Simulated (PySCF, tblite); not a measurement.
Computed geometry: GFN2-xTB, gas phase. One conformer each, none proved a minimum here. Atom numbers follow the mapped SMILES.

Task: Rank these C–C bonds from shortest to longest.
A. C1–C2 in `[CH2:1]1[CH2:2][S:3]1`
B. C5–C6 in `[F:1][C:2]([F:3])([F:4])[CH2:5][c:6]1[cH:7][n:8][o:9][cH:10]1` with C2–C5–C6–C7 89°
C. C3–C4 in `[SiH3:1][O:2][C:3]1=[C:4]([Cl:5])[CH:6]=[CH:7][SiH2:8][CH2:9]1` with Si1–O2–C3–C4 1°, C3–C4–C6–C7 12°, C6–C7–Si8–C9 -20°, C7–Si8–C9–C3 32°, O2–C3–C9–Si8 154°
D. C3–C4 in `[CH:1]#[C:2]/[CH:3]=[CH:4]/[O:5][SiH2:6][C@H:7]([SiH3:8])[Cl:9]` with C3–C4–O5–Si6 -176°, C4–O5–Si6–C7 -179°, O5–Si6–C7–Si8 -57°

Result: D (1.333 Å), C (1.347 Å), A (1.480 Å), B (1.491 Å).

- 1.333 Å: drawn double, alkene CH carbon to vinylic carbon bearing oxygen
- 1.347 Å: drawn double, vinylic carbon bearing oxygen to vinylic C–Cl carbon, in a 6-membered ring
- 1.480 Å: drawn single, both ends sp3 carbon bound to sulfur, in a 3-membered ring
- 1.491 Å: drawn single, benzylic-type carbon to substituted aromatic carbon

Task: Order these C–C–O angles, narrowest first.
A. O2–C3–C4 in `[SiH3:1][O:2][C:3]1=[C:4]([Cl:5])[CH:6]=[CH:7][SiH2:8][CH2:9]1` with Si1–O2–C3–C4 1°, C3–C4–C6–C7 12°, C6–C7–Si8–C9 -20°, C7–Si8–C9–C3 32°, O2–C3–C9–Si8 154°
B. C3–C4–O5 in `[CH:1]#[C:2]/[CH:3]=[CH:4]/[O:5][SiH2:6][C@H:7]([SiH3:8])[Cl:9]` with C3–C4–O5–Si6 -176°, C4–O5–Si6–C7 -179°, O5–Si6–C7–Si8 -57°
C. C6–C10–O9 in `[F:1][C:2]([F:3])([F:4])[CH2:5][c:6]1[cH:7][n:8][o:9][cH:10]1` with C2–C5–C6–C7 89°

Result: C (109.6°), B (121.6°), A (124.7°).
